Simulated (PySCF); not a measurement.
C3H16Si4.
Bonds: C1–C2, C2–C3, C2–Si4, Si4–Si5, Si4–Si6, Si4–Si7. Hydrogens: H8, H9, H10 on C1; H11 on C2; H12, H13, H14 on C3; H15, H16, H17 on Si5; H18, H19, H20 on Si6; H21, H22, H23 on Si7.

Computed with PySCF at PBE0/pcSseg-1, non-relativistic, on one gas-phase PBE0-D3(BJ)/def2-SVP geometry that isn't relaxed in the solvent. The solvent is an IEF-PCM continuum (Bondi radii, 1.10 Å for H, scaled by 1.2). Specific hydrogen bonds and non-electrostatic terms are outside this model.

Gas phase at PBE0/pcSseg-1: HOMO -7.82 eV, LUMO -0.36 eV, dipole 1.22 D.

Q: What does the continuum do to the energy, the frontier levels and the dipole at PBE0/pcSseg-1 in methanol and water?

A: 
```csv
solvent,ε,E(solvent) − E(gas) (kcal/mol),polarisation term (kcal/mol),distortion of the solute (kcal/mol),HOMO (eV),LUMO (eV),dipole (D)
methanol,32.61,-0.92,-1.02,0.10,-7.67,-0.18,1.60
water,78.36,-0.95,-1.06,0.11,-7.66,-0.17,1.62
```

Polarisation term: ½ Σ q·V over the induced surface charges. Distortion: the rise of the solute's own energy as its density leaves the gas-phase optimum. From methanol to water the lowering changes by a factor 1.03, Onsager's factor (ε − 1)/(2ε + 1) by 1.03 and ε itself by 2.4.

Q: Which radius a makes the point-dipole formula ΔE = −[(ε − 1)/(2ε + 1)]·μ²/a³ give the value in water, with the gas-phase dipole?

A: μ = 0.481 au and |ΔE| = 0.00152 Eh give a = 2.23 Å; the farthest nucleus lies 3.70 Å from the centroid of the nuclei, so such a sphere wouldn't even hold the nuclei. The formula assumes a rigid point dipole at the centre of a sphere.

Q: Which ESP-fitted charges (PBE0/pcSseg-1) respond most in methanol (means over atoms taken as equivalent)?

A: 
| atoms | environment | gas (e) | solvent (e) | change |
| --- | --- | --- | --- | --- |
| C2 | sp3 carbon bound to silicon | +0.439 | +0.479 | +0.040 |
| Si4 | four-coordinate silicon | -0.048 | -0.009 | +0.039 |
| C1/C3 | methyl carbon | -0.546 | -0.577 | -0.031 |
| H8 (×6) | methyl hydrogen | +0.131 | +0.137 | +0.006 |
| Si5/Si6/Si7 | SiH3 silicon | +0.174 | +0.169 | -0.005 |
| H11 | methine hydrogen | -0.031 | -0.035 | -0.004 |

Shape of the structure used: `[CH3:1][CH:2]([CH3:3])[Si:4]([SiH3:5])([SiH3:6])[SiH3:7]`: C1–C2–Si4–Si5 63°.

Cost: 3 timed runs behind this (PBE0/pcSseg-1 NMR shielding; inputs of 23 atoms) needed 91 s to 1.9 min of wall time each, on one thread of Arm Neoverse N1. The hosts were shared with other jobs, which can slow a run.
